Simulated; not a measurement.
[closo-1-(CF3)B5H4]2- (CH₄B₅F₃²⁻). Total charge -2; singlet. Geometry PBE0-D4/def2-SVPD, basis def2-TZVPD.

```tsv
atom	x (Å)	y (Å)	z (Å)
B1	-0.1754	0.7114	1.1239
B2	-0.7773	0.9187	-0.5925
B3	-0.0124	-0.4622	-0.0513
B4	0.0578	2.1200	0.2359
B5	1.0204	0.8325	-0.2572
H6	-0.4052	0.5809	2.3225
H7	-1.7064	1.0287	-1.3871
C8	-0.0552	-2.0200	-0.2248
F9	0.1676	-2.4992	-1.5097
F10	-1.2512	-2.6408	0.1129
F11	0.8678	-2.7444	0.5190
H12	0.0907	3.3316	0.3708
H13	2.1789	0.8428	-0.6624
```

```tsv
run	HOMO (eV)	LUMO (eV)
A	4.18	6.35
B	4.24	5.87
C	3.38	6.27
D	4.33	5.77
E	3.31	6.53
```

A multiply charged anion in the gas phase is held together partly by the finite basis.

Task: The runs used PBE, PBE0, r2SCAN, r2SCAN0, revPBE. Estimate which is which.

Result: A r2SCAN (0 % exact exchange); B PBE (0 % exact exchange); C PBE0 (25 % exact exchange); D revPBE (0 % exact exchange); E r2SCAN0 (25 % exact exchange). Exact exchange lowers occupied and raises empty levels; among semilocal functionals meta-GGAs tend to open the gap a little, and such runs are hard to tell apart. The gap grows from 1.45 eV (revPBE) to 3.22 eV (r2SCAN0). At r2SCAN-D4/def2-TZVPD, PBE-D4/def2-TZVPD, PBE0-D4/def2-TZVPD, revPBE-D4/def2-TZVPD and others the highest occupied level of the charge -2 singlet lies above zero (up to 4.33 eV). The electron is either unbound and held by the finite basis, or the level is raised by self-interaction error.

Cost: 5 timed runs behind this (inputs of 13 atoms) took 6.5 to 19 s of wall time each (median 8.5 s), on 4 threads of Intel Xeon at 2.7 GHz. For example: PBE-D4/def2-TZVPD single point, 6.5 s; revPBE-D4/def2-TZVPD single point, 7 s; r2SCAN-D4/def2-TZVPD single point, 8.5 s; PBE0-D4/def2-TZVPD single point, 9 s. Each time covers all that its run computed. The hosts were shared, and the program was a development build.
